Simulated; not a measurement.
The gradient vanishes at this geometry of PtCl2 (point group C2v).

```xyz
3

Pt     0.0117    -0.0299    -0.9537
Cl     1.7624     0.0425     0.4980
Cl    -1.7742    -0.0126     0.4558
```
Charge 0, spin multiplicity 5.

**Question.** A frequency calculation with PBE0/def2-TZVP with def2 ECPs, unrestricted as run follows. What does it show?

**Answer.** Minimum. Vibrational wavenumbers (cm⁻¹): 114, 294, 334. At this level the state lies 363.1 kJ/mol above the end found at multiplicity 3. At this point <S²> = 6.01. Spin–orbit coupling is left out, which matters for heavy atoms.
